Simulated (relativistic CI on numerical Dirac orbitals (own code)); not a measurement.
Level scheme of Cn XL

These numbers are calculated, not measured: Dirac-Coulomb-Breit CI, separate exchange-only KLI orbitals for each configuration, a model potential for QED, unscaled Slater integrals (own radial code, finite nucleus).

Configuration list (outside the closed core [Kr] 4d10 4f14): 5s²5p⁶5d⁵, 5s²5p⁶5d⁴5f, 5s²5p⁵5d⁶, 5s²5p⁶5d⁴5g, 5s²5p⁶5d⁴6s, 5s²5p⁵5d⁵5f, 5s5p⁶5d⁶, 5s²5p⁶5d³5f6s, 5s²5p⁶5d⁴6p, 5s²5p⁵5d⁵5g, 5s5p⁶5d⁵5f, 5s²5p⁶5d³6s6p, 5s²5p⁶5d⁴6d, 5s²5p⁶5d⁴7s, 5s²5p⁶5d³6s², 5s²5p⁶5d²5f6s², 5s²5p⁶5d²5g6s², 5s²5p⁵5d³5f6s², 5p⁶5d⁷, 5p⁵5d⁸, 5p⁵5d⁷5f. Double excitations out of closed p, d and f shells are left out; levels of such configurations are missing from the list, as are those of other unlisted configurations, and high levels can miss mixing partners. These lack a partner that the ground configuration has and come out too high: 5s²5p⁵5d⁵5g.

The lowest level is 5s²5p⁶5d⁵ ²D5/2, with 27 % of that term; Hund's rules for 5s²5p⁶5d⁵ give ⁶S with J = 5/2, of which the calculation keeps J, while another term leads.

```csv
No.,Configuration,Term,J,E (cm⁻¹),%,Next component (%),Landé g
1,5s²5p⁶5d⁵,²D,5/2,0,27,23 ⁴P,1.243
2,5s²5p⁶5d⁵,⁶S,5/2,276927,31,22 ⁴P,1.329
3,5s²5p⁶5d⁵,⁴G,7/2,308427,30,25 ²F,1.174
4,5s²5p⁶5d⁵,²H,11/2,314068,46,28 ⁴G,1.097
5,5s²5p⁶5d⁵,⁴D,3/2,314481,38,26 ⁴P,1.131
6,5s²5p⁶5d⁵,²G,9/2,328058,36,22 ⁴F,1.133
7,5s²5p⁶5d⁵,²D,5/2,339860,39,22 ⁴D,1.125
8,5s²5p⁶5d⁵,²F,7/2,350041,40,37 ²G,1.061
9,5s²5p⁶5d⁵,²S,1/2,352051,36,34 ⁴P,1.722
10,5s²5p⁶5d⁵,²D,3/2,406002,65,18 ⁴F,0.804
11,5s²5p⁶5d⁵,⁶S,5/2,583141,39,25 ²D,1.345
12,5s²5p⁶5d⁵,⁴D,7/2,607787,52,42 ⁴G,1.213
13,5s²5p⁶5d⁵,⁴G,11/2,610532,51,48 ²I,1.098
14,5s²5p⁶5d⁵,⁴G,9/2,615511,64,34 ²G,1.147
15,5s²5p⁶5d⁵,²I,13/2,626767,99,1 5s²5p⁵5d⁵5f ²I,1.073
16,5s²5p⁶5d⁵,⁴D,1/2,627679,78,19 ²S,0.425
17,5s²5p⁶5d⁵,²F,5/2,635907,42,32 ⁴D,1.018
18,5s²5p⁶5d⁵,⁴P,3/2,637258,53,35 ⁴F,1.164
19,5s²5p⁶5d⁵,²H,9/2,654657,51,48 ⁴F,1.110
20,5s²5p⁶5d⁵,²G,7/2,658126,60,36 ²F,0.989
21,5s²5p⁶5d⁵,²D,3/2,663274,81,17 ⁴D,0.870
22,5s²5p⁶5d⁵,⁴F,5/2,665211,66,26 ²D,1.057
23,5s²5p⁶5d⁵,⁴P,1/2,683821,50,43 ²P,1.749
24,5s²5p⁶5d⁵,²G,7/2,685643,49,31 ²F,1.033
25,5s²5p⁶5d⁵,²G,9/2,707072,80,11 ²H,1.104
26,5s²5p⁶5d⁵,²P,3/2,745447,74,23 ²D,1.184
27,5s²5p⁶5d⁵,²D,5/2,761162,82,9 ²F,1.183
28,5s²5p⁶5d⁵,⁴P,5/2,924416,33,25 ²F,1.264
29,5s²5p⁶5d⁵,²F,7/2,950729,28,26 ⁴F,1.187
30,5s²5p⁶5d⁵,²H,11/2,956708,53,26 ²I,1.079
31,5s²5p⁶5d⁵,⁴D,3/2,958921,32,27 ²D,1.032
32,5s²5p⁶5d⁵,²G,9/2,973249,48,20 ⁴F,1.122
33,5s²5p⁶5d⁵,²D,5/2,986969,55,23 ²F,1.113
34,5s²5p⁶5d⁵,²G,7/2,994720,48,37 ²F,1.027
35,5s²5p⁶5d⁵,²P,1/2,1010551,40,39 ²S,1.424
36,5s²5p⁶5d⁵,²D,3/2,1062103,73,15 ²P,0.849
37,5s²5p⁶5d⁵,²D,5/2,1289932,35,23 ²F,1.169
38,5p⁵5d⁶(3F),⁴G°,11/2,1646807,43,30 ⁶F°,1.272
39,5d⁴(3P)5f,⁴G°,5/2,1658166,25,20 ²F°,0.886
40,5p⁵5d⁶(3P),⁴D°,7/2,1665766,32,21 ²F°,1.264
41,5p⁵5d⁶(1D),²D°,5/2,1667745,30,23 ⁴P°,1.241
42,5p⁵5d⁶(3F),⁴F°,9/2,1680753,39,24 ²G°,1.253
43,5p⁵5d⁶(1D),²P°,1/2,1707459,42,21 ⁴D°,1.123
44,5p⁵5d⁶(3P),⁴D°,7/2,1740331,31,23 ²F°,1.229
45,5p⁵5d⁶(1S),²P°,3/2,1765024,33,19 ⁴P°,1.395
46,5p⁵5d⁶(3P),²P°,3/2,1773920,23,17 ²D°,1.360
47,5p⁵5d⁶(3F),²D°,5/2,1774679,18,14 ²F°,1.151
48,5d⁴(3P)5f,⁴G°,7/2,1810709,17,17 ⁴F°,1.128
49,5d⁴(5D)5f,⁶H°,5/2,1941041,21,17 ⁴G°,0.959
50,5p⁵5d⁶(5D),⁶F°,9/2,1941435,40,19 ⁴F°,1.343
51,5p⁵5d⁶(5D),⁶F°,11/2,1943520,44,20 ²H°,1.244
52,5d⁴(5D)5f,⁶H°,7/2,1952232,20,18 ⁴G°,1.072
53,5d⁴(3P)5f,⁴F°,3/2,1952416,32,20 ⁶G°,0.683
54,5s²5p⁵5d⁶,⁴F°,7/2,1955198,14,14 ⁶D°,1.246
55,5p⁵5d⁶(3G),⁴H°,13/2,1957297,65,20 ⁴I°,1.177
56,5p⁵5d⁶(3P),⁴P°,5/2,1959951,19,17 ⁴F°,1.262
57,5d⁴(1G)5f,²I°,11/2,1960908,25,22 ⁴K°,0.969
58,5p⁵5d⁶(3F),²D°,3/2,1964646,21,18 ⁴F°,1.095
59,5p⁵5d⁶(5D),⁴F°,9/2,1966636,13,12 ⁶D°,1.122
60,5d⁴(3F)5f,⁴I°,9/2,1969061,15,14 ²H°,1.039
61,5p⁵5d⁶(3G),²F°,7/2,1974398,29,17 ⁴F°,1.106
62,5d⁴(1D)5f,²G°,7/2,1984192,17,13 ⁴G°,1.046
63,5s²5p⁶5d⁴5f,²G°,9/2,1984706,22,21 ²H°,1.072
64,5d⁴(1D)5f,²F°,5/2,1985855,25,18 ⁴F°,0.978
65,5s²5p⁵5d⁶,²F°,5/2,1987084,11,11 ⁴G°,1.125
66,5s²5p⁵5d⁶,²D°,3/2,1989183,19,19 ²P°,1.089
67,5p⁵5d⁶(3H),⁴I°,15/2,1989346,65,31 ²K°,1.152
68,5p⁵5d⁶(3D),⁴P°,1/2,1991135,36,21 ⁴D°,1.765
69,5d⁴(1D)5f,²D°,3/2,1991403,16,15 ⁴D°,1.119
70,5d⁴(1G)5f,²K°,13/2,1991747,26,18 ⁴L°,0.996
```

Energies count from the lowest computed level; ° marks odd parity. Percentages are summed over parent terms; the parents shown are those of the largest component, closed shells are left out there.

The mean weight of the leading LS term, summed over parents, in these 70 levels is 41 %, and that of the leading jj configuration (from the same eigenvectors) 91 %, so jj coupling describes them better and the LS labels are nominal.

At this charge energies of transitions that change n are usually good to better than 1 %, and those within a shell (Δn = 0) to a few per cent. Terms inside the open d or f shell come out 10 to 20 % too wide with unscaled integrals.

LS names give the leading component of a level, which can be under half, so a name can repeat, a term be missing and a line seem to break the LS rules.

Timing: the calculation behind this took 32 s of wall time on one thread of Arm Neoverse N1. The host was shared with other jobs, which can slow a run.
